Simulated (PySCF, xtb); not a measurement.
Sc2(mu-Cl)2(Cl)4 (Cl6Sc2), SMILES [Cl][Sc]([Cl])[Cl].[Cl][Sc]([Cl])[Cl] (of the two monomers; the molecule is their bridged dimer), neutral, multiplicity 1.

GFN2-xTB run with xtb at its own geometry gives an orbital gap of 1.35 eV and a dipole moment of 0.08 D.

Geometry: B3LYP-D3(BJ)/def2-SVP.

**Question.** What does PySCF with PBE/def2-SVP give? (Estimate from the structure and the level; the computed values follow.)

**Answer.** gap 3.57 eV (levels -7.86 and -4.29 eV), dipole 0.00 D.
